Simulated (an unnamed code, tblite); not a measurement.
RuCp(ring): gap (eV) at several levels, gas phase, relaxed structures; the unnamed code, xTB through tblite. Core potentials for Ru in the def2 sets, no spin–orbit coupling. Singlets are spin-restricted. Names give formal oxidation states. The structures are stationary points that may keep the symmetry of their start. Remarks come from the PBE and PBE0 runs and from stability tests at other levels; not every state was tested.

```csv
species,state,geometry,GFN1-xTB,GFN2-xTB,PBE-D4/def2-SVP,r2SCAN-D4/def2-TZVP,PBE0-D4/def2-SVP,remarks
RuCp2 (C10H10Ru),singlet,PBE-D4/def2-SVP,2.72,2.45,3.97,4.34,6.43,–
RuCp(C5H4SiH3) (C10H12RuSi),singlet,r2SCAN-D4/def2-SVP,2.61,2.33,3.90,4.26,6.38,–
RuCp(cyclohexadienyl) (C11H12Ru),singlet,PBE-D4/def2-SVP,2.75,2.40,3.76,4.05,5.95,no other spin run
```

Task: Estimate the column for PBE-D4/def2-TZVP.

Result: RuCp2 (C10H10Ru) 3.92; RuCp(C5H4SiH3) (C10H12RuSi) 3.85; RuCp(cyclohexadienyl) (C11H12Ru) 3.71.

Over the 3 species that have every level, the mean is 2.69 at GFN1-xTB, 2.39 at GFN2-xTB, 3.88 at PBE-D4/def2-SVP, 3.82 at PBE-D4/def2-TZVP, 4.22 at r2SCAN-D4/def2-TZVP, 6.26 at PBE0-D4/def2-SVP. Orbital gaps grow with the share of exact exchange and aren't one observable across functionals.

Hardware: 56 timed runs behind this (inputs of 21 to 24 atoms), on 1 to 4 threads of AMD EPYC 7R13 or Intel Xeon Platinum 8488C, plus one NVIDIA H100 GPU for 22 of the runs. The unnamed code was a development build.
